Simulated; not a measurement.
These are the eigenvalues of the occupied orbitals of an atom or ion with whole-number occupations (hartree). Calculated with a radial shooting solver on a logarithmic mesh with Libxc functionals: non-relativistic Kohn-Sham, TPSS, spin-polarised, spherical densities, point nucleus; meta-GGA in the generalised Kohn-Sham scheme.

| orbital | eigenvalue |
|---|---|
| 1s up | -5055.070 |
| 1s down | -5055.070 |
| 2s up | -904.6774 |
| 2s down | -904.6729 |
| 2p up | -879.5355 |
| 2p down | -879.5321 |
| 3s up | -240.3586 |
| 3s down | -240.3571 |
| 3p up | -227.6736 |
| 3p down | -227.6722 |
| 3d up | -204.0481 |
| 3d down | -204.0453 |
| 4s up | -66.44426 |
| 4s down | -66.44237 |
| 4p up | -60.27031 |
| 4p down | -60.26797 |
| 4d up | -48.70705 |
| 4d down | -48.70370 |
| 4f up | -32.46972 |
| 4f down | -32.46626 |
| 5s up | -16.04749 |
| 5s down | -16.04150 |
| 5p up | -13.41981 |
| 5p down | -13.41403 |
| 5d up | -8.68993 |
| 5d down | -8.68352 |
| 6s up | -3.10453 |
| 6s down | -3.03865 |
| 5f up | -2.80800 |
| 5f down | -2.79311 |
| 6p up | -2.30202 |
| 6p down | -2.22425 |
| 6d up | -1.08115 |
| 7s up | -0.76786 |
| 6f up | -0.25424 |

Which element is it, and in what charge state? The configuration may be excited. Open shells, if any, are filled with parallel spins first.

Answer. Z = 107, bohrium, charge +2: Bh2+ in [Rn] 5f14 6d3 7s1 6f1. The list shows which subshells hold electrons but not how many an open one holds; the 1s level, -5055.1 hartree, gives Z - s = 100.5 by -(Z - s)^2/2, which with screening narrows Z to a few neighbours, and the depths of the outer levels then fix element, charge and occupations together.

The calculation behind this needed 0.28 s of wall time on one thread (processor not recorded).
